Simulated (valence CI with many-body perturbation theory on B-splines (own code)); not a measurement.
Values are calculated unless marked as measured or tabulated.
A CI+MBPT run for At LXXX

The program does CI of the valence electrons with many-body perturbation theory for a frozen closed Dirac-Fock core.

Command, and the settings that its task file holds:

```sh
python run_cv.py task.json out
```

```
atom At  Z=85  mass_number=210  rms_radius_fm=5.5391
core [He]
valence 2s4
avg = 1
basis = S
breit = 1
cap = 10000
capref = 1200
cscale = 1
de = 0.0
dress = 0
eps = 2e-08
extrap = 1
h = 0.27
hh = 1
l2 = 3
lcore = 6
maxit = 60
n2 = 5
natural = 1
nlev = 20
nno = [3, 3, 3, 2, 1]
nroot = 26
nsp = [3, 3, 2, 1, 0]
pt2 = 1
qed = 1
rpa = 1
s1 = 1
s2 = 1
s3 = 1
screen = 1
tol = 2e-05
whole = 1
```

Task: What became of the run, and why?

Result: It gave no result: a shell was given more electrons than it holds. The program said: "a valence shell holds more than 4l+2 electrons".
